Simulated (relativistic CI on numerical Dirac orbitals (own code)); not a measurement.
Forbidden transitions in Og⁸⁹⁺

Method of calculation: Dirac-Coulomb-Breit CI, KLI orbitals optimised for each configuration, a model potential for QED, unscaled Slater integrals (own radial code, finite nucleus).

Configuration list (outside the closed core [Ar]): 3d10 4s, 3d10 4p, 3d10 4d, 3d10 4f, 3d10 5s, 3d10 5p, 3d9 4s2, 3d10 5d, 3d8 4s 4p2, 3d9 4p2, 3d10 5f, 3d10 5g, 3d9 4s 4p, 3d9 4p 4d, 3d8 4s 4d2, 3d10 6s. Levels of other configurations are missing.

```
λ vac (nm)                   Lower                     Upper  Type   A (s⁻¹)  log gf
   0.17932     3d10 4p 2P°_1/2 [2]    3d9 4p 4d 4F°_5/2 [90]    E2  1.51e+11   -3.36
   0.17955     3d10 4p 2P°_3/2 [3]   3d9 4p 4d 4F°_7/2 [154]    E2  1.82e+11   -3.15
   0.19547     3d10 4p 2P°_3/2 [3]   3d9 4p 4d 2P°_3/2 [131]    E2  7.02e+11   -2.79
   0.19586     3d10 4p 2P°_3/2 [3]   3d9 4p 4d 2P°_1/2 [127]    E2  6.07e+11   -3.16
   0.19624     3d10 4p 2P°_1/2 [2]    3d9 4p 4d 2F°_5/2 [69]    E2  8.14e+11   -2.55
   0.19629     3d10 4p 2P°_3/2 [3]   3d9 4p 4d 2P°_1/2 [124]    E2  2.64e+11   -3.52
   0.19631     3d10 4p 2P°_1/2 [2]    3d9 4p 4d 2P°_3/2 [67]    E2  8.49e+11   -2.71
   0.19638     3d10 4p 2P°_3/2 [3]   3d9 4p 4d 2D°_5/2 [122]    E2  5.72e+11   -2.70
   0.19662     3d10 4p 2P°_3/2 [3]   3d9 4p 4d 2F°_7/2 [120]    E2  3.90e+11   -2.74
   0.20449     3d10 4p 2P°_1/2 [2]    3d9 4p 4d 4F°_5/2 [49]    E2  1.37e+11   -3.29
   0.20470     3d10 4p 2P°_1/2 [2]    3d9 4p 4d 4D°_3/2 [47]    E2  8.55e+10   -3.67
   0.25766      3d10 4s 2S_1/2 [1]       3d9 4s2 2D_3/2 [18]    E2  1.47e+11   -3.23
   0.25833     3d10 4p 2P°_1/2 [2]    3d9 4s 4p 2F°_5/2 [22]    E2  6.68e+10   -3.40
   0.25840     3d10 4p 2P°_3/2 [3]    3d9 4s 4p 4D°_5/2 [57]    E2  5.51e+10   -3.48
   0.25860     3d10 4p 2P°_3/2 [3]    3d9 4s 4p 2F°_7/2 [55]    E2  1.24e+11   -3.00
   0.29457      3d10 4s 2S_1/2 [1]       3d9 4s2 2D_5/2 [10]    E2  1.08e+11   -3.08
   0.29519     3d10 4p 2P°_1/2 [2]    3d9 4s 4p 2P°_3/2 [14]    E2  1.30e+11   -3.17
   0.29531     3d10 4p 2P°_1/2 [2]    3d9 4s 4p 2F°_5/2 [13]    E2  9.52e+10   -3.13
   0.29550     3d10 4p 2P°_3/2 [3]    3d9 4s 4p 4D°_7/2 [32]    E2  5.49e+10   -3.24
   0.29561     3d10 4p 2P°_3/2 [3]    3d9 4s 4p 2D°_5/2 [30]    E2  6.50e+10   -3.29
   0.29662     3d10 4p 2P°_1/2 [2]    3d9 4s 4p 4D°_5/2 [11]    E2  3.39e+10   -3.57
   0.56477     3d10 4p 2P°_1/2 [2]       3d10 4f 2F°_5/2 [6]    E2  5.47e+10   -2.80
   0.58711  3d9 4s 4p 2F°_5/2 [22]    3d9 4p 4d 2H°_9/2 [88]    E2  6.13e+10   -2.50
   0.58726  3d9 4s 4p 4D°_5/2 [57]   3d9 4p 4d 4G°_9/2 [155]    E2  4.95e+10   -2.59
   0.58734  3d9 4s 4p 2F°_7/2 [12]   3d9 4p 4d 2H°_11/2 [64]    E2  6.18e+10   -2.42
   0.58785  3d9 4s 4p 4D°_7/2 [32]  3d9 4p 4d 4G°_11/2 [119]    E2  4.53e+10   -2.55
   0.58832  3d9 4s 4p 2D°_5/2 [30]   3d9 4p 4d 4F°_9/2 [118]    E2  3.52e+10   -2.74
   0.58873      3d10 4s 2S_1/2 [1]        3d10 4d 2D_5/2 [5]    E2  6.29e+10   -2.71
   0.58920  3d9 4s 4p 2F°_7/2 [55]  3d9 4p 4d 2H°_11/2 [153]    E2  6.35e+10   -2.40
   0.58943  3d9 4s 4p 4F°_9/2 [29]  3d9 4p 4d 4H°_13/2 [115]    E2  6.35e+10   -2.33
```

Terms are leading LS components. Brackets give the number of a level in order of energy, since labels repeat. The list gives strong lines, with weight on those to low levels, among the lowest 179 of 912 levels, so that lines to higher ones, which can be the strongest, are missing. Levels whose partners in the same complex of configurations lie outside the list can be far off, and so can their lines. Rates are taken at the computed energies, electric ones in the length gauge.

At this charge energies of transitions that change n are usually good to better than 1 %, and those within a shell (Δn = 0) to a few per cent.

LS names give the leading component of a level, which can be under half, so a name can repeat, a term be missing and a line seem to break the LS rules.

Cost: the calculation behind this needed 0.97 s of wall time on one thread (processor not recorded).
